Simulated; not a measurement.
Values are calculated unless marked as measured or tabulated.
Correlation energies from several functionals, in hartree. Species: Hs2+ [Rn] 5f14 6d5 7s1; Mc [Rn] 5f14 6d10 7s2 7p3. Code: a radial shooting solver on a logarithmic mesh with Libxc functionals. Model: non-relativistic Kohn-Sham, LDA (Slater exchange, Perdew-Wang correlation), spin-polarised, spherical densities, point nucleus. Every spin shell is full or empty, so the densities are truly spherical. Functionals are evaluated on that one density, not self-consistently.

\begin{tabular}{lrr}
functional & Hs2+ & Mc \\ \hline
PW92 & -11.559 & -12.518 \\
PZ & -11.570 & -12.535 \\
Wigner & -5.6361 & -6.1793 \\
LYP & -5.8894 & -6.3915 \\
PW91 & -7.4752 & -8.1357 \\
OP (B88) & -5.8081 & -6.3068 \\
TPSS & -6.9805 & -7.6093 \\
revTPSS & -7.0258 & -7.6621 \\
r2SCAN & -7.0485 & -7.6740 \\
B95 & -8.7547 & -9.5411 \\
Tao-Mo & -6.8672 & -7.4842 \\
\end{tabular}

Run times: of two timed runs behind this, the shorter took 0.5 s of wall time and the longer 0.53 s, on one thread (processor not recorded).
